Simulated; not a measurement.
Input (B3LYP/6-311+G**): The .json file is the Basis Set Exchange's 6-311+G**.

Input:
```yaml
crystal:
  periodic: [false, false, false]
  atoms:
    - {symbol: C, position_ang: [-2.11600500, 1.43148400, 0.54943600]}
    - {symbol: Si, position_ang: [-1.05138600, 0.40861900, -0.58678500]}
    - {symbol: C, position_ang: [-1.61241200, -1.37964800, -0.60301400]}
    - {symbol: O, position_ang: [0.51642500, 0.53598900, -0.08808300]}
    - {symbol: B, position_ang: [1.59762000, -0.20878300, 0.31106900]}
    - {symbol: O, position_ang: [2.77899800, 0.41058600, 0.60641400]}
    - {symbol: O, position_ang: [1.58129300, -1.57168000, 0.44503200]}
    - {symbol: H, position_ang: [-3.15681900, 1.42456900, 0.21683200]}
    - {symbol: H, position_ang: [-1.77737200, 2.46895300, 0.57215600]}
    - {symbol: H, position_ang: [-2.08501200, 1.04383100, 1.57027700]}
    - {symbol: H, position_ang: [-1.11403700, 0.94583200, -1.96715400]}
    - {symbol: H, position_ang: [-1.58844300, -1.82300200, 0.39630400]}
    - {symbol: H, position_ang: [-1.00703400, -1.99227900, -1.27584900]}
    - {symbol: H, position_ang: [-2.64445200, -1.44215500, -0.95686800]}
    - {symbol: H, position_ang: [2.72367600, 1.36295400, 0.48834700]}
    - {symbol: H, position_ang: [0.73756500, -1.97563400, 0.23017200]}
basis:
  gaussian:
    orbitals: 6-311+G__.json
hamiltonian:
  xc: {name: B3LYP}
output: {forces: true}
```

Output:

```
Functional definition: B3LYP
integrals: 0.20 GiB planned
1791 factors; their error is unknown
mean field: 1.55 GiB planned
mean field evaluation 1: about -16902.7725 eV, gradient 1.1e2 eV
mean field evaluation 2: about -16879.2584 eV, gradient 1.5e2 eV
mean field evaluation 4: about -16925.7942 eV, gradient 7.7e0 eV
mean field evaluation 8: about -16925.9151 eV, gradient 1.6e-1 eV
mean field evaluation 16: about -16925.8788 eV, gradient 3.4e-4 eV
mean field -16925.87882673 eV, -622.0145741097 hartree, gradient 7.6e-5 eV, S^2 0.000000; 0 other end points of the search recorded, 0 dependent functions left out
the calculation of the forces begins
reference -16925.87922283 eV, -622.0145886661 hartree; 32, 32 occupied and 185, 185 virtual orbitals, 1791 factors
Total energy: -16925.87922283 eV, -622.0145886661 hartree
Atom 0 at    -2.116005     1.431484     0.549436 Å, force    -0.030513     0.036333     0.048318 eV/Å
Atom 1 at    -1.051386     0.408619    -0.586785 Å, force    -0.458011     0.069404    -0.231312 eV/Å
Atom 2 at    -1.612412    -1.379648    -0.603014 Å, force    -0.000795    -0.070059     0.006256 eV/Å
Atom 3 at     0.516425     0.535989    -0.088083 Å, force     0.475764     0.032847     0.154982 eV/Å
Atom 4 at     1.597620    -0.208783     0.311069 Å, force     0.095202     0.012671     0.020178 eV/Å
Atom 5 at     2.778998     0.410586     0.606414 Å, force     0.024808     0.039593     0.003753 eV/Å
Atom 6 at     1.581293    -1.571680     0.445032 Å, force    -0.006161    -0.061090     0.006236 eV/Å
Atom 7 at    -3.156819     1.424569     0.216832 Å, force    -0.060444     0.010574    -0.008212 eV/Å
Atom 8 at    -1.777372     2.468953     0.572156 Å, force     0.006087     0.057448     0.010709 eV/Å
Atom 9 at    -2.085012     1.043831     1.570277 Å, force    -0.013081    -0.001751     0.062212 eV/Å
Atom 10 at    -1.114037     0.945832    -1.967154 Å, force     0.006499     0.020109    -0.066269 eV/Å
Atom 11 at    -1.588443    -1.823002     0.396304 Å, force    -0.023822    -0.047237     0.046961 eV/Å
Atom 12 at    -1.007034    -1.992279    -1.275849 Å, force     0.008342    -0.052082    -0.044420 eV/Å
Atom 13 at    -2.644452    -1.442155    -0.956868 Å, force    -0.053151    -0.018742    -0.019835 eV/Å
Atom 14 at     2.723676     1.362954     0.488347 Å, force    -0.009276    -0.027470    -0.000042 eV/Å
Atom 15 at     0.737565    -1.975634     0.230172 Å, force     0.038552    -0.000549     0.010485 eV/Å
Dipole moment:    -0.712143     0.167622    -0.126466 e Å
```

The geometry given is a B3LYP-D3(BJ)/def2-TZVP minimum.
